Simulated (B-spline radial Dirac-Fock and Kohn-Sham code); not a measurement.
Electron momentum distribution of Ac¹³⁺: Compton profiles

System: actinium as Ac¹³⁺, configuration [Xe] 4f14 5d8.

The computed values come from a radial finite-basis atomic code: the impulse approximation on configuration-average Dirac-Fock orbitals. pz is in atomic units of momentum; subshell profiles are per electron, for a selection of subshells; open shells are spread over both j values by their weights.

| pz | J total | J 2p3/2 | J 4d3/2 | J 5p3/2 | J 5d5/2 |
| --- | --- | --- | --- | --- | --- |
| 0 | 5.572 | 0.0158 | 0.0622 | 0.178 | 0.149 |
| 0.3 | 5.554 | 0.0158 | 0.0622 | 0.178 | 0.149 |
| 0.4 | 5.540 | 0.0158 | 0.0622 | 0.178 | 0.149 |
| 0.5 | 5.522 | 0.0158 | 0.0622 | 0.178 | 0.149 |
| 0.6 | 5.500 | 0.0158 | 0.0622 | 0.177 | 0.149 |
| 0.8 | 5.440 | 0.0158 | 0.0622 | 0.175 | 0.149 |
| 1 | 5.361 | 0.0158 | 0.0622 | 0.171 | 0.148 |
| 1.2 | 5.258 | 0.0158 | 0.0622 | 0.165 | 0.147 |
| 1.4 | 5.132 | 0.0158 | 0.0622 | 0.156 | 0.145 |
| 1.6 | 4.981 | 0.0158 | 0.0622 | 0.144 | 0.141 |
| 1.8 | 4.808 | 0.0158 | 0.0622 | 0.131 | 0.136 |
| 2 | 4.617 | 0.0158 | 0.0621 | 0.116 | 0.128 |
| 2.5 | 4.092 | 0.0158 | 0.0617 | 0.0784 | 0.103 |
| 3 | 3.579 | 0.0158 | 0.0610 | 0.0469 | 0.0738 |
| 4 | 2.822 | 0.0158 | 0.0576 | 0.0171 | 0.0277 |
| 5 | 2.383 | 0.0158 | 0.0511 | 0.0134 | 0.00977 |
| 7 | 1.747 | 0.0157 | 0.0323 | 0.00940 | 0.00645 |
| 10 | 1.033 | 0.0154 | 0.0102 | 0.00187 | 0.00309 |
| 15 | 0.5095 | 0.0142 | 0.00241 | 0.00117 | 0.000479 |
| 20 | 0.2905 | 0.0121 | 0.00222 | 0.000413 | 0.000420 |
| 30 | 0.1160 | 0.00729 | 0.000846 | 8.79e-05 | 0.000159 |
| 40 | 0.05539 | 0.00372 | 0.000221 | 7.32e-05 | 3.91e-05 |
| 60 | 0.01809 | 0.000854 | 1.80e-05 | 1.99e-05 | 2.75e-06 |
| 100 | 0.004176 | 6.27e-05 | < 1e-6 | 1.34e-06 | < 1e-6 |

J(0) = 5.572. The 5d5/2 subshell gives the largest part, 13 %.

Mean momentum ⟨p⟩ by subshell (a.u.): 1s1/2 105, 2s1/2 37.2, 2p1/2 48.4, 2p3/2 39.7, 3s1/2 18.5, 3p1/2 22.1, 3p3/2 19.5, 3d3/2 23.4, 3d5/2 22.6, 4s1/2 9.85, 4p1/2 11.1, 4p3/2 10.0, 4d3/2 11.2, 4d5/2 10.9, 4f5/2 11.8, 4f7/2 11.7, 5s1/2 4.86, 5p1/2 5.25, 5p3/2 4.80, 5d3/2 4.98, 5d5/2 4.85.
